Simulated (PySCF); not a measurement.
Work out the structure from these simulated measurements.

Formula: C5H10O2.

| Property | Result |
| --- | --- |
| Rotational structure | rotational constants A, B, C: 5.733, 1.907, 1.570 GHz [PBE0-D3(BJ)/def2-SVP] |
| Valence photoelectron | vertical ionisation energy: 9.30 eV [ΔSCF PBE0/def2-SVPD] |
| Triplet | lowest triplet excitation (Tamm–Dancoff): 6.62 eV [TDA PBE0/def2-SVPD] |
| UV, strongest line | among the 10 lowest singlet transitions: S8 at 8.18 eV (152 nm, f = 0.050) [TDDFT PBE0/def2-SVPD] |
| NMR, other nuclei | isotropic shieldings of nuclei other than C and H, by class: 263 (1 O), 290 (1 O) ppm [GIAO PBE/pcSseg-1] |
| 1H NMR | chemical shifts (computed TMS as zero) by class: 4.07 (1 H), 4.06 (1 H), 3.72 (1 H), 3.55 (1 H), 3.43 (1 H), 1.86 (1 H), 1.80 (1 H), 1.75 (1 H), 1.44 (1 H), 1.16 (1 H) ppm [GIAO PBE/pcSseg-1] |
| Polarisability | 67.2 au [PBE0/def2-SVPD] |
| 13C NMR | chemical shifts (computed TMS as zero) by class: 84.7 (1 C), 72.1 (1 C), 71.4 (1 C), 31.7 (1 C), 31.1 (1 C) ppm [GIAO PBE/pcSseg-1] |
| UV, first state | lowest singlet excitation: 6.75 eV (184 nm, f = 0.004) [TDDFT PBE0/def2-SVPD] |
| Couplings | largest of the computed one-bond spin–spin couplings (means over like bonds): 13C–1H +154.1, 13C–1H +153.2, 13C–1H +146.8, 13C–1H +145.3, 13C–1H +143.2, 13C–1H +141.0, 13C–1H +139.3, 13C–1H +135.7 Hz [B3LYP/pcJ-1, spin–dipole term left out] |

Gas-phase values; electronic properties from PySCF, density fitting. Levels stand in brackets. Geometry: PBE0-D3(BJ)/def2-SVP, one conformer, isolated molecule. Each NMR value is the plain mean over a class of atoms that symmetry, rotation or inversion makes alike.

Problem. Propose a structure and show how it fits.

Solution. Numbering: `[OH:1][CH2:2][C@@H:3]1[CH2:4][CH2:5][CH2:6][O:7]1`. Its formula, C5H10O2, gives 1 degree of unsaturation: 1 ring and 0 π bonds in the structure found. 5 carbons fall into 5 classes; from least to most shielded: ring sp3 carbon bound to oxygen [C3] (84.7 ppm), carbinol carbon (C–OH) [C2] (72.1 ppm), ring sp3 carbon bound to oxygen [C6] (71.4 ppm), ring CH2 carbon [C5] (31.7 ppm), ring CH2 carbon [C4] (31.1 ppm). Hydrogen classes from least to most shielded: 1 H on an sp3 carbon bound to oxygen, C3 (4.07 ppm), 1 H on an sp3 carbon bound to oxygen, C6 (4.06 ppm), 1 H on an sp3 carbon bound to oxygen, C6 (3.72 ppm), 1 H on a carbinol carbon (C–OH), C2 (3.55 ppm), 1 H on a carbinol carbon (C–OH), C2 (3.43 ppm), 1 H on a ring CH2 carbon, C5 (1.86 ppm), 1 H on a ring CH2 carbon, C4 (1.80 ppm), 1 H on a ring CH2 carbon, C5 (1.75 ppm), 1 H on an alcohol oxygen, O1 (1.44 ppm), 1 H on a ring CH2 carbon, C4 (1.16 ppm). The other shieldings belong to: 263 ppm, cyclic ether oxygen [O7]; 290 ppm, alcohol oxygen [O1]. The couplings run between: +154.1 Hz, sp3 carbon bound to oxygen [C6] and its hydrogen; +153.2 Hz, sp3 carbon bound to oxygen [C3] and its hydrogen; +146.8 Hz, sp3 carbon bound to oxygen [C6] and its hydrogen; +145.3 Hz, carbinol carbon (C–OH) [C2] and its hydrogen; +143.2 Hz, carbinol carbon (C–OH) [C2] and its hydrogen; +141.0 Hz, ring CH2 carbon [C4] and its hydrogen; +139.3 Hz, ring CH2 carbon [C5] and its hydrogen; +135.7 Hz, ring CH2 carbon [C5] and its hydrogen. The first electron is taken from the HOMO, whose largest Löwdin shares are 0.36 on the cyclic ether oxygen, 0.18 on the alcohol oxygen, 0.10 on an sp3 carbon bound to oxygen and 0.10 on the carbinol carbon (C–OH). The optimised geometry has point group C1 and is an asymmetric top. Structure: tetrahydrofurfuryl alcohol (`OC[C@@H]1CCCO1`). Computed isomers that give other values at the same levels: `CC(C)(C)C(=O)O` (rotational constant A: 3.336 GHz; this holds for the one conformer computed); `COCCC(C)=O` (rotational constant A: 4.467 GHz; this holds for the one conformer computed); `CC(=O)OC(C)C` (rotational constant A: 4.767 GHz; this holds for the one conformer computed). The assignments are read from this structure; whether some other isomer fits the data as well wasn't checked. The mirror image fits equally.

Wall time of the runs with 17 atoms in the input: PBE/pcSseg-1 NMR shielding, 32 s; B3LYP/pcJ-1 indirect spin-spin coupling, 51 s; PBE0-D3(BJ)/def2-SVP geometry optimisation (4 runs), 32 s to 1.9 min each; TDDFT PBE0/def2-SVPD, 2.5 min. They ran on one thread of Intel Xeon 6975P-C (where recorded). This isn't a like-for-like benchmark. Some hosts were shared, so the times are rough.
